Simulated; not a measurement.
Harmonic frequencies (cm⁻¹) at PBE0-D4/def2-TZVP from the program: 7, 69, 70, 134, 140, 338, 538, 685, 1190, 1190, 1281, 1486, 1494, 1494, 2700, 2972, 3023, 3023.

Each molecule was computed in one conformer, which needn't be the lowest.

Which molecule is it?
A. `C[O][Mg][SH]`
B. `[F][Mg][O][SiH3]`
C. `C[S][Mg][OH]`
D. `C[O][Mg][F]`

A.

Wall times of runs on species here: PBE0-D4/def2-TZVP vibrational analysis (4 runs), 52 to 98 s each. They ran on 2 threads (processor not recorded). Development build of the program.
